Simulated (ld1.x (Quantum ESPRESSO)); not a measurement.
# LDA (PZ) RRKJ dataset for europium (Eu), fully relativistic all-electron reference.

- Element: europium (Eu)
- Generator: ld1.x (Quantum ESPRESSO) 7.5
- Type: norm-conserving RRKJ (Kleinman–Bylander form)
- Functional: LDA (PZ)
- Relativity: fully relativistic
- Frozen core: [Kr] 4d10 4f7
- Valence charge: 10
- Reference configuration: 5s2 5p6 5d1 6s1 6p0
- Partial waves: 5s (bound): rc 2.25 bohr; 5p (bound): rc 2.40 bohr; 5d (bound): rc 4.00 bohr
- Local potential: the d channel
- Core correction: Bessel-smoothed model core inside 1.45 bohr

Open shells are filled in proportion to 2j + 1 (rel_dist='average').

Occupied shells without a wave of their own: 6s. They enter only through the test configuration that unscreens the potential, and ld1.x also counts them in the model core charge.

All-electron outer shells of the reference configuration (LDA (PZ), scalar-relativistic, ld1.x):

| shell | level (eV) | outermost node (bohr) | outermost maximum (bohr) |
| --- | --- | --- | --- |
| 4d | -133.74 | 0.27 | 0.57 |
| 5s | -43.72 | 0.67 | 1.23 |
| 5p | -22.87 | 0.72 | 1.41 |
| 6s | -3.46 | 1.67 | 3.60 |
| 4f | -1.94 | – | 0.59 |
| 5d | -1.20 | 0.82 | 2.27 |
| 6p | -1.13 | 2.04 | 5.18 |

Problem. Does the generator finish with these settings?

Solution. Yes, a potential is produced.

Problem. Estimate the cutoffs (Ry, on a coarse ladder) from which the occupation-weighted sum of valence levels, in a spherical-Bessel basis at the reference potential, stays within 10 and 1 mRy of its value at 400 Ry.

Solution. 18 Ry and 25 Ry.

Problem. Does the potential have ghost states?

Solution. No extra level below or beside the all-electron valence levels (s, p1/2, p3/2, d3/2, d5/2, f tested).

Problem. Which valence shell sets the plane-wave cutoff?

Solution. 5s: its level needs 21 Ry to come within 1 mRy, against 15 Ry for 5p.

Its largest configuration-test error is -2981 meV (5s2 5p6 5d0 6s0 6p0), which is poor. 1 of 7 tests not solved or not reliable. Not counted: 5s1 5p6 5d0 6s2 6p0 (solver errors, printed error -18.0 eV).

ld1.x takes every shell without a wave as core, so the model core holds the 6s electrons as well and exchange and correlation see them twice. This cancels in the reference configuration, but the file is broken for other ones, and its errors say nothing about a proper core correction.

Timing: the run behind this took 2.3 s (wall time) on one thread (processor not recorded).
